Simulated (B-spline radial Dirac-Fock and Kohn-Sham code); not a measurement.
**Scattering functions of Mn⁺**

System: the Mn⁺ ion, configuration [Ar] 3d4 4s2 (not the ground configuration).

Input of the calculation (task.json; shells as n, l, electrons):

```json
{"items": [{
  "Z": 25,
  "q": 1,
  "cfg": [[1, 0, 2], [2, 0, 2], [2, 1, 6], [3, 0, 2], [3, 1, 6], [3, 2, 4], [4, 0, 2]],
  "A": 55,
  "rrms": 3.7057,
  "do": ["scatter"],
  "s": [0.0, 0.05, 0.1, 0.15, 0.2, 0.25, 0.3, 0.35, 0.4, 0.45, 0.5, 0.6, 0.7, 0.8, 0.9, 1.0, 1.1, 1.2, 1.4, 1.6, 1.8, 2.0, 2.5, 3.0, 3.5, 4.0, 5.0, 6.0],
  "pz": [0, 0.1, 0.15, 0.21, 0.31, 0.45, 0.65, 0.94, 1.4, 2.0, 2.9, 4.2, 6.1, 8.9, 13.0, 19.0, 27.0, 39.0, 57.0, 83.0, 120.0],
  "hv_scatter": [1000, 10000, 17479.3, 20000, 30000, 100000, 200000, 1000000]
}]}
```

Command: `python xray_run.py task.json out`

The computed values come from a radial finite-basis atomic code: configuration-average Dirac-Fock orbitals. f₀ is the Fourier transform of the spherical electron density, S the Waller-Hartree incoherent function, and s = sin θ/λ.

```
s (Å⁻¹)      f₀       S
      0  24.000   0.000
   0.05  23.455   0.811
    0.1  22.081   2.442
   0.15  20.380   3.934
    0.2  18.689   5.236
   0.25  17.109   6.505
    0.3  15.639   7.738
   0.35  14.270   8.884
    0.4  13.010   9.928
   0.45  11.875  10.877
    0.5  10.876  11.743
    0.6   9.283  13.252
    0.7   8.160  14.483
    0.8   7.378  15.471
    0.9   6.809  16.273
      1   6.359  16.946
    1.1   5.963  17.531
    1.2   5.589  18.056
    1.4   4.858  18.976
    1.6   4.153  19.749
    1.8   3.515  20.387
      2   2.970  20.904
    2.5   2.040  21.787
      3   1.564  22.317
    3.5   1.319  22.680
      4   1.171  22.958
      5   0.956  23.362
      6   0.770  23.622
```

f₀ starts at the number of electrons, 24, and has fallen to half at s ≈ 0.44 Å⁻¹. The sum of ⟨r²⟩ over the electrons is 30.97 bohr².
